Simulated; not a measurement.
# A rate constant, worked out

An elementary step of CH7NOSi, singlet (CH₇NOSi ([CH3][SiH]([NH2])[OH]) → CH₄OSi ([CH3][SiH][O]) + NH₃ (still joined by a long Si–N bond); Si–N, O–H broken or loosened, N–H formed or tightened). The start structure is the reactant molecule, and the electronic barrier above it is 1.813 eV by CCSD(T) at an estimated basis limit (MP2 extrapolated from triple and quadruple zeta, plus CCSD(T) − MP2 in triple zeta). Basis: def2-TZVPP and def2-QZVPP; cores frozen in the correlated methods. Extrapolation: Hartree–Fock as exp(−7.88 √X), correlation as X^−2.97. Harmonic wavenumbers at PBE0-D4/def2-TZVP, in cm⁻¹:

Start: 123, 142, 236, 258, 268, 312, 361, 637, 691, 751, 811, 832, 852, 887, 933, 953, 1280, 1446, 1450, 1579, 2192, 3053, 3133, 3147, 3623, 3722, 3924.

Saddle: 1280i, 147, 193, 256, 359, 498, 612, 678, 702, 732, 832, 842, 861, 916, 1104, 1274, 1441, 1447, 1480, 1547, 2000, 2189, 3046, 3129, 3138, 3537, 3638.

(1) Work out the transition-state-theory rate constant at 400 K from these numbers alone (harmonic vibrations; rotation, path degeneracy and anharmonicity left out), and the Wigner tunnelling factor. Use 1 cm⁻¹ = 1.2398 × 10⁻⁴ eV and k_B = 8.617 × 10⁻⁵ eV/K.

The T1 diagnostic stays at or below 0.015.

## Answers

(1) Zero-point energies, half the sums: start 37596/2 cm⁻¹ = 2.3307 eV; saddle, real modes only, 36598/2 cm⁻¹ = 2.2688 eV.
Barrier with zero-point energy: 1.813 + 2.2688 − 2.3307 = 1.7511 eV.
k_BT = 0.03447 eV, so the barrier is 50.80 k_BT.
Vibrational partition functions from the zero-point level, ln q = −Σ ln(1 − exp(−hν/k_BT)): start 4.753, saddle 3.196.
k = (k_BT/h) exp(ln q‡ − ln q) exp(−E0/k_BT), with log₁₀(k_BT/h in s⁻¹) = 12.92: log₁₀ k = 12.92 + (-1.557 − 50.80)/2.3026 = -9.82, so k ≈ 2 × 10^(-10) s⁻¹.
Wigner factor: 1 + (hν‡/k_BT)²/24 = 1 + (4.60)²/24 = 1.88, too large for this simple formula to be trusted. A change of 1 kcal/mol (0.043 eV) in the barrier would change k by a factor of 3.5 at this temperature.

Labels in which every atom is bracketed show which atoms are joined, not bond orders.

For scale, one of the runs: CCSD(T)/def2-TZVPP, 233 basis functions, launched by `dft run in.yaml --threads 4 --pin off --events-out ev --progress --plain --max-ram 9574MiB`. Time: 79 s of wall clock on 4 CPU threads of an Arm Neoverse V1; the host was shared. Peak host memory: 4.2 GiB.
